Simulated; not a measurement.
Results of a calculation; reference values are marked as such.
The berkelium ion Bk30+, configuration [Kr] 4d10 4f14 5s2 5p5.

Code: a radial shooting solver on a logarithmic mesh with Libxc functionals. Model: scalar-relativistic Kohn-Sham, SCAN, spin-polarised, spherical densities, finite nucleus; open shells are filled with parallel spins first (spin-orbit coupling, left out, can overturn this in heavy ions); meta-GGA in the generalised Kohn-Sham scheme; Fermi nuclear charge, rms radius 5.82 fm (estimated from 0.836 A^(1/3) + 0.57 fm).

Energy parts (eV):
total: -861771.55
kinetic: 1038525.76
electron-nucleus: -2144711.76
Hartree: 257656.58
exchange-correlation: -13242.13

Orbitals (lengths in bohr, moments of r in powers of bohr):
| orbital | occ. | eigenvalue (eV) | <r^2> | <r> |
|---|---|---|---|---|
| 1s up | 1 | -133068.9 | 0.0002247 | 0.01260 |
| 1s down | 1 | -133068.5 | 0.0002247 | 0.01260 |
| 2s up | 1 | -26140.62 | 0.003329 | 0.05281 |
| 2s down | 1 | -26140.36 | 0.003329 | 0.05281 |
| 2p up | 3 | -21455.76 | 0.003067 | 0.04998 |
| 2p down | 3 | -21455.39 | 0.003067 | 0.04998 |
| 3s up | 1 | -7357.688 | 0.02128 | 0.1362 |
| 3s down | 1 | -7357.363 | 0.02128 | 0.1362 |
| 3p up | 3 | -6067.616 | 0.02332 | 0.1417 |
| 3p down | 3 | -6067.264 | 0.02332 | 0.1417 |
| 3d up | 5 | -5036.839 | 0.01952 | 0.1293 |
| 3d down | 5 | -5036.453 | 0.01952 | 0.1293 |
| 4s up | 1 | -2542.729 | 0.09606 | 0.2919 |
| 4s down | 1 | -2542.330 | 0.09609 | 0.2920 |
| 4p up | 3 | -2117.195 | 0.1129 | 0.3155 |
| 4p down | 3 | -2116.910 | 0.1129 | 0.3155 |
| 4d up | 5 | -1720.141 | 0.1210 | 0.3248 |
| 4d down | 5 | -1719.743 | 0.1210 | 0.3247 |
| 4f up | 7 | -1315.373 | 0.1131 | 0.3129 |
| 4f down | 7 | -1314.862 | 0.1130 | 0.3128 |
| 5s up | 1 | -1154.194 | 0.3582 | 0.5674 |
| 5s down | 1 | -1150.447 | 0.3569 | 0.5663 |
| 5p up | 3 | -1002.401 | 0.4259 | 0.6179 |
| 5p down | 2 | -998.6394 | 0.4261 | 0.6179 |

The highest occupied level is 5p down at -998.64 eV. For comparison, the ionisation energy in NIST's Atomic Spectra Database is 1000 eV (theoretical). In exact Kohn-Sham theory the highest level is minus the ionisation energy, but local and semilocal functionals leave it too shallow, through self-interaction and a potential that decays too fast; potentials with the right tail come closer.

The calculation behind this took 0.26 s on one thread (processor not recorded).
